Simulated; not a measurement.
Reaction (redistribution): `C[SiH](C)[AlH][Cl]` + `BNC=C` → `BN[SiH](C)C` + `C=[CH][AlH][Cl]`

Computed with an electronic-structure code on PBE0-D4/def2-TZVP structures; ΔE is electronic, products minus reactants. CCSD(T)/CBS is the MP2 limit (def2-TZVPP, def2-QZVPP) plus CCSD(T) − MP2 in def2-TZVPP, frozen cores. Functionals use def2-TZVPP. B3LYP here is the variant with VWN-RPA as its local correlation; programs differ in this. One conformer a species, not always the lowest.

`C[SiH](C)[AlH][Cl]`:

Z-matrix (Å, degrees):
```
C
Si 1 1.879
H 1 1.093 2 110.9
H 1 1.092 2 111.0 3 -119.7
H 1 1.093 2 110.7 3 120.0
C 2 1.883 1 110.9 3 -60.6
Al 2 2.454 1 111.0 3 64.9
H 2 1.498 1 108.4 3 -178.7
H 6 1.093 2 111.2 1 61.0
H 6 1.092 2 111.4 1 -178.5
H 6 1.093 2 110.3 1 -58.7
Cl 7 2.114 2 116.8 1 17.6
H 7 1.586 2 128.3 1 -163.2
```

`BNC=C`:

```xyz
10

B    -0.138   -1.119    1.486
N    -0.112    0.010    0.667
C     0.114    0.030   -0.704
C     0.134    1.120   -1.462
H     0.050   -2.190    0.989
H    -0.346   -0.974    2.653
H    -0.269    0.923    1.071
H     0.281   -0.956   -1.126
H    -0.031    2.110   -1.049
H     0.318    1.045   -2.524
```

`BN[SiH](C)C`:

Cartesian coordinates in Å:
```
B -0.426 -2.174 -0.728
N -0.721 -1.233 0.260
Si 0.114 0.262 0.646
C -1.040 1.706 0.384
C 1.652 0.416 -0.387
H 0.520 -2.006 -1.443
H -1.123 -3.143 -0.851
H -1.530 -1.436 0.832
H 0.474 0.210 2.093
H -0.563 2.644 0.681
H -1.328 1.788 -0.667
H -1.953 1.598 0.977
H 1.414 0.467 -1.452
H 2.185 1.330 -0.113
H 2.325 -0.430 -0.232
```

`C=[CH][AlH][Cl]`:

Cartesian coordinates in Å:
```
C 0.342 0.013 1.353
C 0.684 0.290 0.093
Al -0.506 -0.082 -1.379
Cl -2.360 -0.950 -0.897
H -0.618 -0.433 1.601
H 0.999 0.216 2.197
H 1.666 0.737 -0.068
H -0.208 0.209 -2.900
```

(1) Is it downhill or uphill in electronic energy at CCSD(T)/CBS, and by how much? (Estimate.)

(2) What do these levels give: PBE0-D4, ωB97X-V, ωB97M-V, r2SCAN, B3LYP, CCSD/def2-TZVPP? (An estimate is asked.)

Largest T1 diagnostic among the species: 0.013.

Answers

(1) Computed: Downhill: ΔE = -101.8 kJ/mol.

(2) The calculation gave: PBE0-D4 -77.1, ωB97X-V -93.9, ωB97M-V -104.8, r2SCAN -88.6, B3LYP -87.6, CCSD/def2-TZVPP -101.9 kJ/mol.

The D4 term adds −4.2 kJ/mol with B3LYP and −2.1 kJ/mol with PBE0; it sums over pairs of atoms, weighted by their polarisabilities, and B3LYP, whose exchange is more repulsive, gets the larger term. From PBE to PBE0 (25 % exact exchange), in def2-TZVPP and without D4, ΔE moves by −9.1 kJ/mol.

Wall times of runs on species here (8 to 15 atoms): PBE0-D4/def2-TZVPP single point (4 runs), 1.3 to 4.9 s each; wB97X-V/def2-TZVPP single point (4 runs), 2.8 to 12 s each; wB97M-V/def2-TZVPP single point (4 runs), 3.9 to 18 s each; PBE0-D4/def2-TZVP relaxation (4 runs), 9 to 96 s each; PBE0-D4/def2-TZVP vibrational analysis (3 runs), 56 s to 3.4 min each; CCSD(T)/def2-TZVPP single point (4 runs), 26 s to 12 min each. They ran on 2 to 4 threads of various AMD EPYC and Arm Neoverse processors (where recorded). Some hosts were shared, and the program was a development build.
